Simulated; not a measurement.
`C[NH][AlH][SiH3]` + HCl → `C[NH][AlH][Cl]` + SiH₄ at 298.15 K and 1 bar (cleavage of the Al–Si bond).

Isolated molecules relaxed with PBE0-D4/def2-TZVP; ΔE leaves out vibrations. CCSD(T)/CBS adds triple-zeta CCSD(T) − MP2 to the extrapolated MP2 energy (def2 sets, frozen cores). This one scheme is used for every species. Each species was taken in one conformer, which may not be the lowest.

| species | CCSD(T)/CBS energy (Eh) | H − E (kJ/mol) | S (J/(mol·K)) |
| --- | --- | --- | --- |
| `C[NH][AlH][SiH3]` | -628.67306 | 248.4 | 364.4 |
| HCl | -460.38127 | 26.6 | 186.8 |
| `C[NH][AlH][Cl]` | -797.65353 | 184.3 | 328.0 |
| SiH₄ | -291.46306 | 92.1 | 204.8 |

H − E and S are ideal-gas, rigid-rotor, harmonic terms from PBE0-D4/def2-TZVP, for one conformer and one mirror image of each species. 1 Eh = 2625.50 kJ/mol, R = 8.31446 J/(mol·K).

Q: By hand: ΔE, ΔH, ΔS and ΔG.

A: ΔE = (-797.65353) + (-291.46306) − (-628.67306) − (-460.38127) = -0.06226 Eh = -163.5 kJ/mol. Δ(H − E) = 184.3 + 92.1 − 248.4 − 26.6 = 1.4, so ΔH = -162.1 kJ/mol. ΔS = 328.0 + 204.8 − 364.4 − 186.8 = -18.4 J/(mol·K). ΔG = -162.1 − 298.15 × (-18.4)/1000 = -156.6 kJ/mol.

Q: By hand: the equilibrium constant, and the temperature at which ΔG would vanish if ΔH and ΔS stayed fixed.

A: log₁₀ K = −ΔG/(RT ln 10) = 27.4. ΔG = 0 at ΔH/ΔS = 8810 K, far beyond where these terms or the molecules hold.

ΔH outweighs TΔS. A doubt of 5 kJ/mol in ΔE shifts log₁₀ K by 0.9 here. Other conformers and mirror images would add mixing entropy, several J/(mol·K) or more a flexible species. Modes under 60 cm⁻¹, often nearly free rotors, make the harmonic entropy too high. These are equilibria of isolated gas molecules and say nothing of rates. Largest T1 diagnostic: 0.013 (customary marks: 0.02 for closed shells, 0.045 for open ones).

Wall-clock times of runs on species here (2 to 12 atoms): PBE0-D4/def2-TZVP relaxation (4 runs), 0.65 to 68 s each; PBE0-D4/def2-TZVP vibrational analysis (4 runs), 1.5 s to 4.2 min each. They ran on 2 to 4 threads of Intel Xeon Platinum 8375C (where recorded). Some hosts were shared with other jobs. The program was a development build.
